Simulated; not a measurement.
`N#CN` + `BO` → `BOC#N` + NH₃ at 298.15 K and 1 bar (substitution at a C–N bond).

Gas-phase electronic energies from the program, PBE0-D4/def2-TZVP geometries. CCSD(T)/CBS is the MP2 limit (def2-TZVPP, def2-QZVPP) plus CCSD(T) − MP2 in def2-TZVPP, frozen cores. This one scheme is used for every species. Each species was taken in one conformer, which may not be the lowest.

```csv
species,CCSD(T)/CBS energy (Eh),H − E (kJ/mol),S (J/(mol·K))
`N#CN`,-148.62764,102.0,247.6
`BO`,-101.80414,103.5,230.4
`BOC#N`,-193.90056,103.7,273.5
NH₃,-56.50880,100.5,192.4
```

H − E and S are ideal-gas, rigid-rotor, harmonic terms from PBE0-D4/def2-TZVP, for one conformer and one mirror image of each species. 1 Eh = 2625.50 kJ/mol, R = 8.31446 J/(mol·K).

Question: By hand: ΔE, ΔH, ΔS and ΔG.

Answer: ΔE = (-193.90056) + (-56.50880) − (-148.62764) − (-101.80414) = 0.02242 Eh = 58.9 kJ/mol. Δ(H − E) = 103.7 + 100.5 − 102.0 − 103.5 = -1.3, so ΔH = 57.6 kJ/mol. ΔS = 273.5 + 192.4 − 247.6 − 230.4 = -12.1 J/(mol·K). ΔG = 57.6 − 298.15 × (-12.1)/1000 = 61.2 kJ/mol.

Question: By hand: the equilibrium constant, and the temperature at which ΔG would vanish if ΔH and ΔS stayed fixed.

Answer: log₁₀ K = −ΔG/(RT ln 10) = -10.7. ΔH and −TΔS have one sign here, so there is no such temperature.

The number of gas molecules stays the same, so ΔS is small and ΔH decides. A doubt of 5 kJ/mol in ΔE shifts log₁₀ K by 0.9 here. Other conformers and mirror images would add mixing entropy, several J/(mol·K) or more a flexible species. These are equilibria of isolated gas molecules and say nothing of rates. Largest T1 diagnostic: 0.016 (customary marks: 0.02 for closed shells, 0.045 for open ones).

ΔS is within the doubt of such terms, so its sign, and with it that verdict, could turn.

Wall times of runs on species here (4 to 6 atoms): PBE0-D4/def2-TZVPP single point (4 runs), 0.46 to 1.6 s each on 2 to 4 threads; PBE0-D4/def2-TZVP relaxation (4 runs), 2.4 to 15 s each on 2 to 4 threads; MP2/def2-QZVPP single point, 9 s on 2 threads; CCSD(T)/def2-QZVPP single point (3 runs), 10 to 37 s each on 2 to 4 threads. They ran on various AMD EPYC and Arm Neoverse processors (where recorded). Some hosts were shared with other jobs. The program was a development build.
